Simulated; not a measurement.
Reactions of `CNC(N)=S`.

Isolated molecules relaxed with PBE0-D4/def2-TZVP; ΔE leaves out vibrations. CBS: MP2 limit from def2 TZ/QZ plus the TZ coupled-cluster correction, frozen cores. This one scheme is used for every species, atoms too. DFT in def2-TZVPP. Open shells (•) are unrestricted, without spin–orbit coupling. Spin–orbit coupling would lower the free atoms: a little for C, S. Bonds to Br are less sure, by a few kJ/mol each and by 10 to 20 or more in all where they break to atoms, as the def2 sets lack core-valence functions. Scalar relativity is left out up to krypton. Each species was taken in one conformer, which may not be the lowest.

```tsv
reaction	ωB97X-V (eV)	PBE-D4 (eV)	PBE0-D4 (eV)	CCSD(T)/CBS(def2) (eV)
`CNC(N)=S` + NH₃ → `NC(N)=S` + CH₃NH₂	0.19	0.21	0.20	0.22
`CNC(N)=S` → 2 C• + 6 H• + 2 N• + S•	43.11	44.47	43.31	42.73
`CNC(N)=S` → `NC/N=C/S`	1.08	1.08	1.15	1.00
`CNC(N)=S` + CH₄ → `CNC(C)=S` + NH₃	0.36	0.35	0.37	0.25
`CNC(N)=S` + `[OH][AlH2]` → `NC(=S)[O][AlH2]` + CH₃NH₂	0.56	0.57	0.58	0.57
`CNC(N)=S` + `N[SiH](F)Br` → `CN[SiH](F)Br` + `NC(N)=S`	0.15	0.14	0.15	0.15
`CNC(N)=S` → `[CH2]` (triplet) + `NC(N)=S`	4.40	4.36	4.26	4.27
```

Largest T1 diagnostic: 0.017, for `NC(=S)[O][AlH2]`.

Wall-clock times of runs on species here: CCSD(T)/def2-TZVPP single point (12 runs), 0.55 s to 4.9 min each. They ran on 2 to 4 threads of various AMD EPYC and Arm Neoverse processors (where recorded), plus one NVIDIA H100 GPU for one of the runs. Some shared hosts and GPUs; development build.
